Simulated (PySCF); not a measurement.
**Fm⁹⁰⁺: ionisation energy**

Fm⁹⁰⁺ [Ne] (1S) → Fm⁹¹⁺ [He] 2s2 2p5 (2P), as a difference of total energies. Computed with PySCF 2.14 in an even-tempered Gaussian basis (18 s from 84 bohr⁻², ratio 2.2; 13 p from 110 bohr⁻², ratio 2.2; 5 d from 410 bohr⁻², ratio 2.4; 5 f from 620 bohr⁻², ratio 2.4; 4 g from 930 bohr⁻², ratio 2.4), with the spin-free X2C one-electron Hamiltonian (Gaussian nucleus). Correlated levels: nothing frozen; virtual orbitals above 40 to 60 times the deepest correlated orbital energy dropped. The calculations carry no spin-orbit coupling.

| method | ionisation energy (eV) |
| --- | --- |
| UHF | 32024.2 |
| LDA | 32013.1 |
| PBE | 32016.9 |
| PBE0 | 32019.2 |
| r2SCAN | 32026.2 |
| MN15 | 32035.0 |
| r2SCAN0 | 32026.1 |
| MP2 (all electrons) | 32026.4 |
| SCS-MP2 (all electrons) | 32026.2 |

Problem. How much does correlation contribute at MP2 (all electrons)?

Solution. 32026.4 − (32024.2) = 2.2 eV, measured against UHF.

A first-order spin-orbit estimate (lowest level to lowest level, LS coupling) adds -1693.1 eV.

For this ion Breit and QED terms and the two-electron picture change, all absent here, outweigh the differences among the correlated methods.

For comparison: 30300 ± 300 eV (theoretical estimate listed by NIST; NIST Atomic Spectra Database, ionization energies).
